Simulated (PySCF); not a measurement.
The PySCF input:
```python
from pyscf import gto, scf, mcscf
import numpy

mol = gto.Mole()
mol.atom = '''
    Ge   -0.12034140   -0.21223344    0.29835378
    H    -0.92390566   -1.12337711   -0.82789763
    F     0.53053672    0.87942746   -0.96882481
'''
mol.basis = 'def2-svp'
mol.verbose = 4
mol.build()

mf = scf.RHF(mol)
mf.kernel()
mc = mcscf.CASSCF(mf, 9, 8)
mc.fix_spin_(ss=0.0)
mc.kernel()
occ = numpy.linalg.eigvalsh(mc.fcisolver.make_rdm1(mc.ci, mc.ncas, mc.nelecas))[::-1]
ss = mc.fcisolver.spin_square(mc.ci, mc.ncas, mc.nelecas)[0]
print('natural occupations', occ.round(4), ' <S^2>', round(ss, 4))
```

Question: Predict the nuclear repulsion energy from CASSCF(8,9)/def2-SVP (PySCF).

Answer: 97.0592 Eh

Question: What is the computed SCF-reference HOMO-LUMO gap (CASSCF(8,9)/def2-SVP)?

Answer: 10.13 eV

Question: Give the SCF-reference dipole moment at the level CASSCF(8,9)/def2-SVP.

Answer: 2.50 D

Question: Estimate the natural occupations of the active orbitals that CASSCF(8,9)/def2-SVP returns for this input.

Answer: 1.98, 1.98, 1.98, 1.97, 0.03, 0.02, 0.02, 0.01, 0.01

Question: Give the number of basis functions at the level CASSCF(8,9)/def2-SVP.

Answer: 51
